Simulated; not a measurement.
Gas-phase electronic energies from the program, PBE0-D4/def2-TZVP geometries. CCSD(T)/CBS is the MP2 limit (def2-TZVPP, def2-QZVPP) plus CCSD(T) − MP2 in def2-TZVPP, frozen cores. Functionals use def2-TZVPP. B3LYP here is the variant with VWN-RPA as its local correlation; programs differ in this. For Sc outer-core shells are correlated without core-valence functions, which leaves a few kJ/mol of doubt a bond. Scalar relativity is left out up to krypton. Each species was taken in one conformer, which may not be the lowest.

Consider the ligand exchange at the Si–C bond: `BC(F)C[SiH3]` + `[NH2][Sc]([OH])[O][SiH3]` → `[NH2][Sc]([O][SiH3])[O][SiH3]` + `BC(C)F`.

CCSD(T)/CBS gives -1.24 eV.

**Question.** Another level gave -1.37 eV. Which?
A. r2SCANh/def2-TZVPP
B. BHLYP-D4/def2-TZVPP
C. B3LYP-D4/def2-TZVPP
D. CAM-B3LYP/def2-TZVPP

**Answer.** B. BHLYP-D4 -1.37, B3LYP-D4 -1.26, r2SCANh -1.21, CAM-B3LYP -1.31 eV.

Largest T1 diagnostic among the species: 0.015.

From r2SCAN to r2SCAN0 (25 % exact exchange), in def2-TZVPP and without D4, ΔE moves by −0.04 eV. In def2-TZVPP, CCSD(T) changes the Hartree–Fock value by +0.36 eV (the triples alone add +0.05 eV) and MP2 changes it by +0.37 eV. Leaving LDA and LC-ωPBE aside and taking each functional with its dispersion term where it has one, the values, not all of them listed here, spread over 0.31 eV, from BHLYP-D4 to revPBE-D4. LDA lies +0.12 eV from PBE without D4.

CCSD(T)/CBS has its own doubt, a few kJ/mol and more with outer-core shells, so smaller differences from it don't rank the levels.

Wall-clock times of runs on species here (10 to 14 atoms): revPBE-D4/def2-TZVPP single point (4 runs), 1.8 to 6.5 s each on 2 to 4 threads, plus one NVIDIA H100 GPU for 2 of the runs; PBE0-D4/def2-TZVP vibrational analysis (4 runs), 63 s to 5.4 min each on 2 to 4 threads, plus one NVIDIA H100 GPU for 2 of the runs. They ran on AMD EPYC 7R13 or Arm Neoverse V2 (where recorded). Some hosts and some GPUs were shared, and the program was a development build.
